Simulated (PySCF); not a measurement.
C2H7N2, SMILES [NH]CCN, multiplicity 2. Atoms are numbered in the order given.

```xyz
11

N      1.9127    -0.0696    -0.4511
C      0.7226    -0.1869     0.3269
C     -0.5791     0.1997    -0.3701
N     -1.7070     0.0005     0.5154
H      1.6708    -0.3671    -1.4090
H      0.8390     0.3933     1.2618
H      0.6192    -1.2447     0.6570
H     -0.7065    -0.4542    -1.2513
H     -0.4716     1.2335    -0.7647
H     -1.6703     0.6648     1.2869
H     -2.5817     0.1809     0.0286
```
Charge 0, spin multiplicity 2.

Geometry optimised at PBE0-D3(BJ)/def2-SVP. The isomer is the one that the SMILES or the coordinates give; other isomers of the formula were not compared. The values are those of a single conformer.

These are PySCF with PBE/pcH-1 values and carry that method's errors.

Unrestricted Kohn–Sham, ⟨S²⟩ = 0.753. Hyperfine tensors hold the contact and dipolar terms, without spin-orbit corrections.

Computed hyperfine couplings:
| nucleus | A(iso) (MHz) | A(iso) (G) | dipolar principal values (MHz) |
|---|---|---|---|
| 14N no. 1 | 21.5 | 7.7 | -43.4, -42.1, 85.5 |
| 13C no. 2 | -31.3 | -11.2 | -5.1, 2.0, 3.1 |
| 13C no. 3 | 30.4 | 10.9 | -3.6, -3.1, 6.7 |
| 14N no. 4 | -0.8 | -0.3 | -0.4, -0.2, 0.6 |
| 1H no. 5 | -53.2 | -19.0 | -49.4, -8.9, 58.3 |
| 1H no. 6 | 28.3 | 10.1 | -5.6, -5.0, 10.6 |
| 1H no. 7 | 209.0 | 74.6 | -7.7, -3.0, 10.7 |
| 1H no. 8 | -2.3 | -0.8 | -3.4, -2.9, 6.4 |
| 1H no. 9 | -2.3 | -0.8 | -4.7, -2.6, 7.2 |
| 1H no. 10 | 0.5 | 0.2 | -1.5, -1.2, 2.7 |
| 1H no. 11 | 1.9 | 0.7 | -1.3, -0.7, 2.0 |

**Question.** And the g tensor (effective nuclear charges for spin-orbit coupling, GIAO)? (The exact figures need the calculation; the answer reports its results.)

**Answer.** principal values 2.0022, 2.0040, 2.0073; isotropic 2.0045.
